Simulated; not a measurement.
An input meant for ZnN₃Cl₃H₉⁻ (charge -1, singlet).

```yaml
crystal:
  periodic: [true, true, true]
  atoms:
    - {symbol: Cl, position_ang: [-0.753442, -0.005964, 2.729241]}
    - {symbol: Cl, position_ang: [-0.370578, -0.003111, -3.223021]}
    - {symbol: Cl, position_ang: [2.895846, 0.022604, -1.205216]}
    - {symbol: N, position_ang: [-1.759070, -0.013572, -0.341460]}
    - {symbol: N, position_ang: [0.655322, 1.628271, 0.286906]}
    - {symbol: N, position_ang: [0.680820, -1.617978, 0.286826]}
    - {symbol: Zn, position_ang: [0.399056, 0.003051, -1.051387]}
    - {symbol: H, position_ang: [-2.257311, -0.837404, -0.689123]}
    - {symbol: H, position_ang: [-2.269695, 0.802848, -0.688642]}
    - {symbol: H, position_ang: [-1.761208, -0.013842, 0.700207]}
    - {symbol: H, position_ang: [0.250971, 2.541856, 0.064231]}
    - {symbol: H, position_ang: [1.679822, 1.715422, 0.317283]}
    - {symbol: H, position_ang: [0.295631, 1.315257, 1.216580]}
    - {symbol: H, position_ang: [0.291002, -2.537818, 0.063972]}
    - {symbol: H, position_ang: [0.316247, -1.310797, 1.216534]}
    - {symbol: H, position_ang: [1.706587, -1.688823, 0.317070]}
basis:
  gaussian: {orbitals: aug-cc-pVDZ}
total_charge: -1
hamiltonian: {xc: {name: PBEsol}, dispersion: d4}
output: {forces: true}
```

```sh
$ dft run in.yaml --threads 4 --pin off --events-out ev --progress --plain --max-ram 4787MiB
```

Q: Predict how the program answers.

A: The program refused the input. The species is marked periodic without a cell.
```
Error: YAML parse error: error: line 2 column 3: crystal: missing field `lattice` (a structure is typed as `lattice` and `atoms`, a molecule's as `atoms` in Å alone, or read from a run's directory, `checkpoint`)
 --> <input>:2:3
1 | crystal:
2 |   periodic: [true, true, true]
3 |   atoms:
4 |     - {symbol: Cl, position_ang: [-0.753442, -0.005964, 2.729241]}
```

Run time: the run behind this (16 atoms in its input) lasted 0.05 s of wall time on 4 threads of Arm Neoverse V2. The host was shared, and the program was a development build.
